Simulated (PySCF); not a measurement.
**Vertical excitation energies**

Species: Ni(CS)(CO)3, C4NiO3S (singlet state).
Structure used (PBE0-D3(BJ)/def2-SVP), in Å, numbered top down from 1:
```xyz
9
C4NiO3S angstrom
Ni     0.0015   -0.0104   -0.0273
C     -0.0234    0.0045    1.7592
S     -0.0273    0.0155    3.3013
C      1.7192   -0.0241   -0.6148
O      2.8046   -0.0281   -0.9553
C     -0.8141    1.4715   -0.6911
O     -1.3181    2.4113   -1.0874
C     -0.8425   -1.4871   -0.6656
O     -1.3672   -2.4226   -1.0446
```

Method: PySCF 2.14.0, density-fitted response routines, TDDFT wB97X-D/def2-SVPD, vertical, gas phase, core orbitals frozen in the response.

Problem. What does the calculation give for the low-lying excited states?

Solution. 

```json
{"state": "S1", "λ (nm)": "355.6", "E (eV)": "3.49", "f": "0.0000", "main configurations (H = HOMO, L = LUMO)": "H-2→L/L+1 (≥44%), H-1→L/L+1 (≥39%), H→L/L+1 (≥9%)"}
{"state": "S2", "λ (nm)": "329.6", "E (eV)": "3.76", "f": "0.0039", "main configurations (H = HOMO, L = LUMO)": "H→L/L+1 (≥52%), H-2→L/L+1 (≥29%), H-1→L/L+1 (≥9%)"}
{"state": "S3", "λ (nm)": "329.5", "E (eV)": "3.76", "f": "0.0000", "main configurations (H = HOMO, L = LUMO)": "H→L/L+1 (≥57%), H-2→L/L+1 (≥28%)"}
{"state": "S4", "λ (nm)": "327.6", "E (eV)": "3.78", "f": "0.0045", "main configurations (H = HOMO, L = LUMO)": "H-1→L/L+1 (≥45%), H→L/L+1 (≥29%), H-2→L/L+1 (≥15%)"}
{"state": "S5", "λ (nm)": "327.6", "E (eV)": "3.79", "f": "0.0006", "main configurations (H = HOMO, L = LUMO)": "H-1→L/L+1 (≥40%), H→L/L+1 (≥37%), H-2→L/L+1 (≥11%)"}
{"state": "S6", "λ (nm)": "267.0", "E (eV)": "4.64", "f": "0.121", "main configurations (H = HOMO, L = LUMO)": "H-2→L/L+1 (≥27%), H-1→L/L+1 (≥22%), H-3→L/L+1 (≥17%)"}
{"state": "S7", "λ (nm)": "264.1", "E (eV)": "4.69", "f": "0.0005", "main configurations (H = HOMO, L = LUMO)": "H→L+4 (29%), H-2→L+2 (23%), H-1→L+2 (19%)"}
{"state": "S8", "λ (nm)": "263.9", "E (eV)": "4.70", "f": "0.0004", "main configurations (H = HOMO, L = LUMO)": "H-1→L+3 (25%), H-2→L+2 (18%), H→L+4 (17%)"}
{"state": "S9", "λ (nm)": "256.9", "E (eV)": "4.83", "f": "0.0002", "main configurations (H = HOMO, L = LUMO)": "H-2→L+4 (24%), H-1→L+3 (23%), H-4→L/L+1 (≥18%)"}
{"state": "S10", "λ (nm)": "255.1", "E (eV)": "4.86", "f": "0.0011", "main configurations (H = HOMO, L = LUMO)": "H→L+3 (34%), H-2→L+2 (28%), H-3→L/L+1 (≥12%)"}
{"state": "S11", "λ (nm)": "254.5", "E (eV)": "4.87", "f": "0.0023", "main configurations (H = HOMO, L = LUMO)": "H→L+4 (34%), H-1→L+2 (17%), H-1→L+4 (10%)"}
{"state": "S12", "λ (nm)": "252.4", "E (eV)": "4.91", "f": "0.0003", "main configurations (H = HOMO, L = LUMO)": "H-4→L/L+1 (≥26%), H-3→L/L+1 (≥23%), H-1→L+3 (17%)"}
{"state": "S13", "λ (nm)": "245.1", "E (eV)": "5.06", "f": "0.045", "main configurations (H = HOMO, L = LUMO)": "H-2→L+3 (42%), H→L+2 (28%)"}
{"state": "S14", "λ (nm)": "244.5", "E (eV)": "5.07", "f": "0.031", "main configurations (H = HOMO, L = LUMO)": "H-1→L+2 (31%), H-1→L+4 (20%), H-2→L+4 (9%)"}
{"state": "S15", "λ (nm)": "244.1", "E (eV)": "5.08", "f": "0.022", "main configurations (H = HOMO, L = LUMO)": "H-2→L+4 (18%), H-2→L+2 (13%), H-1→L+4 (11%)"}
```

Triplets (Tamm–Dancoff): T1 3.03 eV, H-2→L/L+1 (≥41%), H-1→L/L+1 (≥36%), H→L/L+1 (≥8%); T2 3.28 eV, H-2→L/L+1 (≥39%), H-1→L/L+1 (≥22%), H→L/L+1 (≥21%); T3 3.28 eV, H-2→L/L+1 (≥38%), H-1→L/L+1 (≥34%).

The lowest singlet lies at 3.49 eV (356 nm, ultraviolet) and is dark (f under 0.0005); its leading configuration is HOMO-2→LUMO/LUMO+1 (≥44%). The strongest level in the table is S6 at 4.64 eV (267 nm, f = 0.121). S2/S3, S4/S5, S7/S8 and S14/S15 lie within about 0.01 eV of each other in each set; the point group C3v has degenerate representations, and within a degenerate level the listed configurations can mix freely. For S1 the Löwdin share of nickel is 58% in HOMO-2 and 12% in LUMO. Orbital energies (eV): HOMO-3 -10.84, HOMO-2 -9.33, HOMO-1 -9.32, HOMO -9.28, LUMO -0.47, LUMO+1 -0.47, LUMO+2 0.87. The listed states span 1.59 eV, and the widest gap between neighbours is 0.86 eV (S5 to S6). Of the 15 states listed, 4 reach f = 0.01 and 5 stay under 0.0005. No computed singlet lies in the visible range (380 to 750 nm); the lowest, at 356 nm, stands 0.22 eV above its violet end (3.26 eV); a Tamm–Dancoff triplet lies at 409 nm, without intensity as long as spin–orbit coupling is left out. Orbitals of the list HOMO-3 to LUMO+2 that lie within 0.01 eV of each other are written together with a slash and their weights summed (≥ marks a lower bound); for degenerate orbitals outside that list single weights are arbitrary. Only the lowest 15 singlets were computed, as vertical energies without vibronic structure.

The TDDFT wB97X-D/def2-SVPD run behind this (9 atoms in its input) took 77 s of wall time on one thread of Arm Neoverse V1, with a peak memory of 0.99 GiB. The host was shared, so the time is rough.
